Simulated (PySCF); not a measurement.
Electron correlation in F²⁺ (fluorine, charge +2)

[He] 2s1 2p4, high-spin 4P determinant (an excited configuration). Calculation: PySCF 2.14, in dyall-acv3z; no relativity, point nucleus. Frozen: 1s2; 5 electrons correlated; the 18 highest virtual orbitals of each spin left out.

```json
{"level": "CCSD", "correlation energy (mhartree)": "-117.00"}
{"level": "(T)", "correlation energy (mhartree)": "-1.54"}
{"level": "CCSD(T)", "correlation energy (mhartree)": "-118.54"}
```

Diagnostics: T1 = 0.0032, D1 = 0.0058, largest double amplitude 0.044.

Cost of the coupled-cluster step: roughly 3 core-seconds, for 5 correlated electrons.

Iterations:

```
CC2 = 0
CCSD nocc = (np.int64(4), np.int64(1)), nmo = (57, 57)
frozen orbitals [[0, 58, 59, 60, 61, 62, 63, 64, 65, 66, 67, 68, 69, 70, 71, 72, 73, 74, 75], [0, 58, 59, 60, 61, 62, 63, 64, 65, 66, 67, 68, 69, 70, 71, 72, 73, 74, 75]]
max_cycle = 100
direct = 0
conv_tol = 1e-08
conv_tol_normt = 1e-06
diis_space = 8
diis_start_cycle = 0
Init t2, MP2 energy = -0.102034733661726
Init E_corr(UCCSD) = -0.102034733667996
cycle = 1  E_corr(UCCSD) = -0.113056683694818  dE = -0.01102195  norm(t1,t2) = 0.0252147
cycle = 2  E_corr(UCCSD) = -0.115448109632436  dE = -0.00239142594  norm(t1,t2) = 0.0109545
cycle = 3  E_corr(UCCSD) = -0.11706162251063  dE = -0.00161351288  norm(t1,t2) = 0.00549
cycle = 4  E_corr(UCCSD) = -0.116989131111185  dE = 7.24913994e-05  norm(t1,t2) = 0.000806804
cycle = 5  E_corr(UCCSD) = -0.117004345631002  dE = -1.52145198e-05  norm(t1,t2) = 0.000180198
cycle = 6  E_corr(UCCSD) = -0.117003023937508  dE = 1.32169349e-06  norm(t1,t2) = 4.93581e-05
cycle = 7  E_corr(UCCSD) = -0.117003257880559  dE = -2.3394305e-07  norm(t1,t2) = 9.85205e-06
cycle = 8  E_corr(UCCSD) = -0.117003337002039  dE = -7.91214807e-08  norm(t1,t2) = 2.39903e-06
cycle = 9  E_corr(UCCSD) = -0.117003287239624  dE = 4.97624156e-08  norm(t1,t2) = 6.22917e-07
cycle = 10  E_corr(UCCSD) = -0.117003294479629  dE = -7.24000485e-09  norm(t1,t2) = 1.63548e-07
UCCSD converged
E(UCCSD) = -97.03917912359447  E_corr = -0.1170032944796287
UCCSD(T) correction = -0.00153894955591727
```
